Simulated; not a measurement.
Reactions of `[NH2][Al]([NH2])[Br]`.

Computed with an electronic-structure code on PBE0-D4/def2-TZVP structures; ΔE is electronic, products minus reactants. CCSD(T)/CBS adds triple-zeta CCSD(T) − MP2 to the extrapolated MP2 energy (def2 sets, frozen cores). This one scheme is used for every species. DFT in def2-TZVPP. B3LYP here is the variant with VWN-RPA as its local correlation; programs differ in this. Elements past krypton have def2 core potentials. For Br, Cd, Ga, Mo outer-core shells are correlated without core-valence functions, which leaves a few kJ/mol of doubt a bond. Scalar relativity is left out up to krypton. Each species was taken in one conformer, which may not be the lowest.

```csv
reaction,CCSD(T)/CBS(def2) (kJ/mol)
`[NH2][Al]([NH2])[Br]` + `[Cl][Cd][Cl]` → `[NH2][Al]([Cl])[Br]` + `[NH2][Cd][Cl]`,53
`[NH2][Al]([NH2])[Br]` + `N[SiH](O)Cl` → `[NH2][Al]([Cl])[Br]` + `N[SiH](N)O`,?
`[NH2][Al]([NH2])[Br]` + `C#[C][Al]([NH2])[F]` → `C#[C][Al]([NH2])[NH2]` + `[NH2][Al]([F])[Br]`,4
`[NH2][Al]([NH2])[Br]` + `C=C(F)Br` → `[NH2][AlH][NH2]` + `F/C(Br)=C/Br`,?
`[NH2][Al]([NH2])[Br]` + `[CH3][Mo](=[O])([F])=[S]` → `[NH2][Al]([F])[Br]` + `[CH3][Mo]([NH2])(=[O])=[S]`,-58
`[NH2][Al]([NH2])[Br]` + `FC[O][ZnH]` → `[NH2][Al]([F])[Br]` + `NC[O][ZnH]`,-75
`[NH2][Al]([NH2])[Br]` + `N[SiH]([SiH3])Cl` → `[NH2][AlH][Br]` + `N[Si](N)([SiH3])Cl`,19
`[NH2][Al]([NH2])[Br]` + `CN(C)[Si](O)(N(C)C)N(C)C` → `[NH2][Al]([OH])[Br]` + `CN(C)[Si](N)(N(C)C)N(C)C`,11
`[NH2][Al]([NH2])[Br]` + `[SiH3][O][Ga]([Br])[Br]` → `[NH2][Al]([NH2])[O][SiH3]` + `[Br][Ga]([Br])[Br]`,?
`[NH2][Al]([NH2])[Br]` + `BB` → `[BH2][Al]([NH2])[NH2]` + `BBr`,108
```

Fill in the missing values. (An estimate is asked.)

The calculation gave: `[NH2][Al]([NH2])[Br]` + `N[SiH](O)Cl` → `[NH2][Al]([Cl])[Br]` + `N[SiH](N)O`: -32.0 kJ/mol; `[NH2][Al]([NH2])[Br]` + `C=C(F)Br` → `[NH2][AlH][NH2]` + `F/C(Br)=C/Br`: +237.7 kJ/mol; `[NH2][Al]([NH2])[Br]` + `[SiH3][O][Ga]([Br])[Br]` → `[NH2][Al]([NH2])[O][SiH3]` + `[Br][Ga]([Br])[Br]`: -42.8 kJ/mol.

Largest T1 diagnostic: 0.025, for `[CH3][Mo](=[O])([F])=[S]`, so its coupled-cluster energy is less sure.

Wall times of runs on species here (3 to 31 atoms): PBE0-D4/def2-TZVPP single point (28 runs), 0.75 to 12 s each on 2 to 11 threads, plus one NVIDIA H100 GPU for 2 of the runs; PBE0-D4/def2-TZVP vibrational analysis (22 runs), 10 s to 3.5 min each on 2 to 4 threads, plus one NVIDIA H100 GPU for 2 of the runs. They ran on various AMD EPYC, Arm Neoverse and Intel Xeon processors (where recorded). Some hosts and some GPUs were shared, and the program was a development build.
